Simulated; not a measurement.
The nuclear charge of neutral darmstadtium is varied continuously with 110 electrons held in [Rn] 5f14 6d9 7s1 (a fixed model configuration). Calculated with a radial shooting solver on a logarithmic mesh with Libxc functionals: Dirac Kohn-Sham, LDA (Slater exchange, Perdew-Wang correlation), spin-unpolarised, spherical densities, point nucleus; open shells fill j = l - 1/2 first. By the Hellmann-Feynman theorem dE/dZ = E(electron-nucleus)/Z, the electronic potential at the nucleus.

Z,E (hartree),E(electron-nucleus)/Z (hartree),HOMO,e(HOMO) (eV),<r> HOMO (bohr)
109.8,-44945.1891,-1133.52,6d5/2,-3.266,2.092
109.9,-45058.6636,-1135.97,6d5/2,-4.129,2.063
110,-45172.3828,-1138.42,6d5/2,-5.021,2.036
110.1,-45286.3476,-1140.88,6d5/2,-5.939,2.011
110.2,-45400.5588,-1143.35,6d5/2,-6.882,1.987
110.3,-45515.0172,-1145.82,6d5/2,-7.849,1.965
110.4,-45629.7236,-1148.31,6d5/2,-8.839,1.943
110.5,-45744.6789,-1150.80,6d5/2,-9.851,1.923
110.6,-45859.8839,-1153.30,6d5/2,-10.885,1.903
110.7,-45975.3395,-1155.81,6d5/2,-11.939,1.885
110.8,-46091.0466,-1158.33,6d5/2,-13.013,1.867
110.9,-46207.0061,-1160.86,6d5/2,-14.107,1.849
111,-46323.2189,-1163.40,6d5/2,-15.220,1.833

The central difference of E at Z = 110 is -1138.420 hartree, to compare with the third column; the second derivative is -24.6 hartree.

Cost: 13 timed runs behind this took 0.17 to 0.19 s of wall time each (median 0.18 s), on one thread (processor not recorded).
